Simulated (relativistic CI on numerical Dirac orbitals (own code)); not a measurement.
**Forbidden transitions in Lr33+**

Calculated at this level of theory: Dirac-Coulomb-Breit CI, orbitals from a KLI potential per configuration, QED by a radiative potential, unscaled Slater integrals (own radial code, finite nucleus).

Configuration list (outside the closed core [Kr] 4d10 4f14): 5s²5p⁶5d², 5s²5p⁶5d5f, 5s²5p⁵5d³, 5s²5p⁶5d5g, 5s²5p⁶5d6s, 5s²5p⁵5d²5f, 5s5p⁶5d³, 5s²5p⁶5f6s, 5s²5p⁶5d6p, 5s²5p⁵5d²5g, 5s5p⁶5d²5f, 5s²5p⁶5f², 5s²5p⁵5f³, 5s²5p⁶6s², 5s²5p⁵5f6s². Double excitations out of closed p, d and f shells are left out; levels of such configurations are missing from the list, as are those of other unlisted configurations, and high levels can miss mixing partners. These lack a partner that the ground configuration has and come out too high: 5s²5p⁵5d²5g, 5s5p⁶5d²5f.

| λ vac (nm) | Lower | Upper | Type | A (s⁻¹) | E lower (cm⁻¹) | E upper (cm⁻¹) |
| --- | --- | --- | --- | --- | --- | --- |
| 5.0625 | 5s²5p⁶5d² ³F3 [3] | 5s²5p⁶5d6s ¹D2 [105] | E2 | 3.80e+07 | 185307 | 2160622 |
| 5.0899 | 5s²5p⁶5d² ³F3 [3] | 5s²5p⁶5d6s ³D3 [104] | E2 | 4.44e+07 | 185307 | 2149981 |
| 5.1007 | 5s²5p⁶5d² ³F2 [1] | 5s²5p⁶5d6s ³D2 [102] | E2 | 9.51e+07 | 0 | 1960523 |
| 5.1164 | 5s²5p⁶5d² ³F2 [1] | 5s²5p⁶5d6s ³D1 [101] | E2 | 8.23e+07 | 0 | 1954490 |
| 5.1221 | 5s²5p⁶5d² ³P2 [4] | 5s²5p⁶5d6s ¹D2 [105] | E2 | 1.77e+07 | 208307 | 2160622 |
| 5.1463 | 5s²5p⁶5d² ¹G4 [6] | 5s²5p⁶5d6s ¹D2 [105] | E2 | 7.53e+07 | 217481 | 2160622 |
| 5.1502 | 5s²5p⁶5d² ³P2 [4] | 5s²5p⁶5d6s ³D3 [104] | E2 | 3.78e+07 | 208307 | 2149981 |
| 5.1717 | 5s²5p⁶5d² ³P1 [5] | 5s²5p⁶5d6s ³D3 [104] | E2 | 2.67e+07 | 216394 | 2149981 |
| 5.1746 | 5s²5p⁶5d² ¹G4 [6] | 5s²5p⁶5d6s ³D3 [104] | E2 | 4.27e+07 | 217481 | 2149981 |
| 5.2404 | 5s²5p⁶5d² ³P0 [2] | 5s²5p⁶5d6s ³D2 [102] | E2 | 2.52e+07 | 52261 | 1960523 |
| 5.6331 | 5s²5p⁶5d² ³F3 [3] | 5s²5p⁶5d6s ³D2 [102] | E2 | 4.70e+07 | 185307 | 1960523 |
| 5.6464 | 5s²5p⁶5d² ³F4 [7] | 5s²5p⁶5d6s ¹D2 [105] | E2 | 7.49e+07 | 389588 | 2160622 |
| 5.6523 | 5s²5p⁶5d² ³F3 [3] | 5s²5p⁶5d6s ³D1 [101] | E2 | 4.84e+07 | 185307 | 1954490 |
| 5.6806 | 5s²5p⁶5d² ³F4 [7] | 5s²5p⁶5d6s ³D3 [104] | E2 | 7.82e+07 | 389588 | 2149981 |
| 5.7045 | 5s²5p⁶5d² ¹D2 [8] | 5s²5p⁶5d6s ¹D2 [105] | E2 | 7.55e+07 | 407622 | 2160622 |
| 5.7071 | 5s²5p⁶5d² ³P2 [4] | 5s²5p⁶5d6s ³D2 [102] | E2 | 1.68e+07 | 208307 | 1960523 |
| 5.7268 | 5s²5p⁶5d² ³P2 [4] | 5s²5p⁶5d6s ³D1 [101] | E2 | 5.06e+07 | 208307 | 1954490 |
| 5.7371 | 5s²5p⁶5d² ¹G4 [6] | 5s²5p⁶5d6s ³D2 [102] | E2 | 8.17e+07 | 217481 | 1960523 |
| 5.7393 | 5s²5p⁶5d² ¹D2 [8] | 5s²5p⁶5d6s ³D3 [104] | E2 | 1.43e+07 | 407622 | 2149981 |
| 5.7534 | 5s²5p⁶5d² ³P1 [5] | 5s²5p⁶5d6s ³D1 [101] | E2 | 4.23e+07 | 216394 | 1954490 |
| 5.9024 | 5s²5p⁶5d² ¹S0 [9] | 5s²5p⁶5d6s ¹D2 [105] | E2 | 1.62e+07 | 466409 | 2160622 |
| 8.6239 | 5s²5p⁵5d³ ³I°7 [44] | 5s²5p⁵5d³ ³I°6 [137] | M1 | 1.38e+07 | 1497374 | 2656943 |
| 8.8776 | 5s²5p⁵5d³ ³H°6 [51] | 5s²5p⁵5d³ ³I°6 [137] | E2 | 1.94e+06 | 1530515 | 2656943 |
| 8.8776 | 5s²5p⁵5d³ ³H°6 [51] | 5s²5p⁵5d³ ³I°6 [137] | M1 | 7.06e+06 | 1530515 | 2656943 |
| 9.0527 | 5s²5p⁵5d³ ³D°1 [52] | 5s²5p⁵5d³ ³P°0 [129] | M1 | 8.94e+06 | 1531355 | 2636000 |
| 48.006 | 5s²5p⁶5d² ³F2 [1] | 5s²5p⁶5d² ³P2 [4] | M1 | 5.64e+04 | 0 | 208307 |
| 48.952 | 5s²5p⁶5d² ³F3 [3] | 5s²5p⁶5d² ³F4 [7] | M1 | 1.22e+05 | 185307 | 389588 |
| 50.172 | 5s²5p⁶5d² ³P2 [4] | 5s²5p⁶5d² ¹D2 [8] | M1 | 9.87e+04 | 208307 | 407622 |
| 53.965 | 5s²5p⁶5d² ³F2 [1] | 5s²5p⁶5d² ³F3 [3] | M1 | 1.18e+05 | 0 | 185307 |
| 57.115 | 5s²5p⁵5d³ ³H°6 [23] | 5s²5p⁵5d³ ⁵G°6 [39] | M1 | 6.88e+04 | 1303113 | 1478198 |

Terms are leading LS components. Brackets give the number of a level in order of energy, since labels repeat. The list gives strong lines, with weight on those to low levels, among the lowest 200 of 1637 levels, so that lines to higher ones, which can be the strongest, are missing. Levels whose partners in the same complex of configurations lie outside the list can be far off, and so can their lines. Rates are taken at the computed energies, electric ones in the length gauge.

At this charge energies of transitions that change n are usually good to better than 1 %, and those within a shell (Δn = 0) to a few per cent. Terms inside the open d or f shell come out 10 to 20 % too wide with unscaled integrals.

LS names give the leading component of a level, which can be under half, so a name can repeat, a term be missing and a line seem to break the LS rules.

The calculation behind this took 1.3 s of wall time on one thread of Intel Xeon 6975P-C (Granite Rapids). The host was shared, so the time is rough.
